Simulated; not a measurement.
The numbers below are computed, except where a source is named.
Species: the californium ion Cf2+. Configuration: [Rn] 5f8 6d2 (not the ground configuration).

Level of theory: scalar-relativistic Kohn-Sham, PBE, spin-polarised, spherical densities, finite nucleus; open shells are filled with parallel spins first (spin-orbit coupling, left out, can overturn this in heavy ions); Fermi nuclear charge, rms radius 5.84 fm (estimated from 0.836 A^(1/3) + 0.57 fm) (a radial shooting solver on a logarithmic mesh with Libxc functionals).

Energy parts (hartree):
total: -32911.9274
kinetic: 39783.5523
electron-nucleus: -84223.7206
Hartree: 12057.4028
exchange-correlation: -529.1618

Orbitals (lengths in bohr, moments of r in powers of bohr):
| orbital | occ. | eigenvalue (hartree) | <r^2> |
|---|---|---|---|
| 1s down | 1 | -4979.920 | 0.0002180 |
| 1s up | 1 | -4979.920 | 0.0002180 |
| 2s up | 1 | -955.2025 | 0.003227 |
| 2s down | 1 | -955.2001 | 0.003227 |
| 2p up | 3 | -775.1403 | 0.002991 |
| 2p down | 3 | -775.1381 | 0.002991 |
| 3s up | 1 | -246.6954 | 0.02069 |
| 3s down | 1 | -246.6642 | 0.02069 |
| 3p up | 3 | -197.4291 | 0.02279 |
| 3p down | 3 | -197.3959 | 0.02278 |
| 3d up | 5 | -158.6922 | 0.01909 |
| 3d down | 5 | -158.6655 | 0.01908 |
| 4s up | 1 | -65.78399 | 0.09417 |
| 4s down | 1 | -65.76352 | 0.09419 |
| 4p up | 3 | -49.72522 | 0.1119 |
| 4p down | 3 | -49.70828 | 0.1119 |
| 4d up | 5 | -34.97857 | 0.1212 |
| 4d down | 5 | -34.95945 | 0.1211 |
| 4f up | 7 | -19.88300 | 0.1159 |
| 4f down | 7 | -19.85265 | 0.1158 |
| 5s up | 1 | -15.72201 | 0.3885 |
| 5s down | 1 | -15.62445 | 0.3868 |
| 5p up | 3 | -10.61413 | 0.4985 |
| 5p down | 3 | -10.49012 | 0.4961 |
| 5d up | 5 | -5.61608 | 0.6724 |
| 5d down | 5 | -5.47160 | 0.6696 |
| 6s up | 1 | -2.91177 | 1.816 |
| 6s down | 1 | -2.77262 | 1.836 |
| 6p up | 3 | -1.66312 | 2.807 |
| 6p down | 3 | -1.54572 | 2.867 |
| 5f up | 7 | -1.04410 | 1.438 |
| 5f down | 1 | -0.89513 | 1.487 |
| 6d up | 2 | -0.61590 | 6.615 |
| 6d down | 0 | -0.53297 | 7.090 |

The highest occupied level is 6d up at -16.760 eV. The electron density at the nucleus is 1.149e+07 e/bohr^3 (large components only). The spin density at the nucleus is -49.30 e/bohr^3 (1s -0.01, 2s -5.04, 3s -27.14, 4s 26.90, 5s -94.93, 6s 50.93). Spin moment in Bohr magnetons: 8. Summed over all electrons, <r^2> = 60.01 bohr^2, which gives a Langevin (diamagnetic) susceptibility term of -47.5 x 10^-6 cm^3/mol. The density falls to 0.001 e/bohr^3 at r = 3.97 bohr.

The run behind this took 0.37 s on one thread (processor not recorded).
